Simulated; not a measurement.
Reactions of `OC[SiH2][AsH2]`.

Isolated molecules relaxed with PBE0-D4/def2-TZVP; ΔE leaves out vibrations. CCSD(T)/CBS is the MP2 limit (def2-TZVPP, def2-QZVPP) plus CCSD(T) − MP2 in def2-TZVPP, frozen cores. This one scheme is used for every species. DFT in def2-TZVPP. Elements past krypton have def2 core potentials. For As, Te outer-core shells are correlated without core-valence functions, which leaves a few kJ/mol of doubt a bond. Scalar relativity is left out up to krypton. One conformer a species, not always the lowest.

| reaction | PBE0-D4 (kJ/mol) |
| --- | --- |
| `OC[SiH2][AsH2]` + `N[SiH](C=O)CCl` → `N[SiH]([AsH2])C=O` + `OC[SiH2]CCl` | 4 |
| `OC[SiH2][AsH2]` + `O[SiH3]` → `OC[SiH2]O[SiH3]` + `[AsH3]` | -70 |
| `OC[SiH2][AsH2]` + H₂ → `[SiH3][AsH2]` + CH₃OH | -35 |
| `OC[SiH2][AsH2]` + `CB(O)S` → `CB(O)SCO` + `[SiH3][AsH2]` | 20 |
| `OC[SiH2][AsH2]` + `C[SiH2]C(F)(F)F` → `C[SiH2][SiH2][AsH2]` + `OCC(F)(F)F` | -45 |
| `OC[SiH2][AsH2]` + `CNC[TeH]` → `OC[SiH2][TeH]` + `CNC[AsH2]` | -31 |

Question: Give the CCSD(T)/CBS values in the same order. (Estimate.)

Answer: Computed: 7, -82, -34, 23, -35, -29 kJ/mol.

Largest T1 diagnostic: 0.013, for `N[SiH]([AsH2])C=O`.

Wall times of runs on species here: CCSD(T)/def2-QZVPP single point (3 runs), 0.15 s to 2.5 min each. They ran on 2 threads (processor not recorded). Development build of the program.
